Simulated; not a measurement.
The numbers below are computed, except where a source is named.
Te50+, configuration 2p2 (not the ground configuration). Code: a radial shooting solver on a logarithmic mesh with Libxc functionals. Model: Dirac Kohn-Sham, PBEsol, spin-unpolarised, spherical densities, finite nucleus; open shells are shared between the two j in proportion to 2j + 1; Fermi nuclear charge, rms radius 4.7423 fm.

Normalised radial functions P(r) = r R(r) (large component), r in bohr:

```
   r/bohr * 2p3/2, o 3p1/2 (the largest magnitude, 3.15, reaches the edge; | marks zero, & curves that meet)
 0.001475                             &
 0.001816                             &
 0.002254                             &
 0.002775                             &
 0.003444                             &
  0.00424                             |&
 0.005263                             |&
 0.006479                             |&
 0.008042                             | &
 0.009901                             | o*
  0.01229                             |  o*
  0.01513                             |   o *
  0.01878                             |    o  *
  0.02312                             |      o  *
  0.02869                             |        o    *
  0.03533                             |         o      *
  0.04384                             |           o        *
  0.05398                             |           o            *
    0.067                             |          o               *
  0.08249                             |       o                  *
   0.1016                             |  o                     *
    0.126                        o    |                   *
   0.1552                o            |             *
   0.1926          o                  |       *
   0.2371         o                   |   *
   0.2943             o               |*
   0.3624                   o         *
   0.4497                        o    *
   0.5537                            o*
   0.6872                             &
```

2p3/2: eigenvalue -8917.2 eV, 0 radial nodes, <r> = 0.0956 bohr, 90 % of the charge inside 0.153 bohr. 3p1/2 (empty): eigenvalue -4022.9 eV, 1 radial node at r = 0.110 bohr, <r> = 0.234 bohr, 90 % of the charge inside 0.346 bohr.

Timing: the run behind this took 0.04 s of wall time on one thread (processor not recorded).
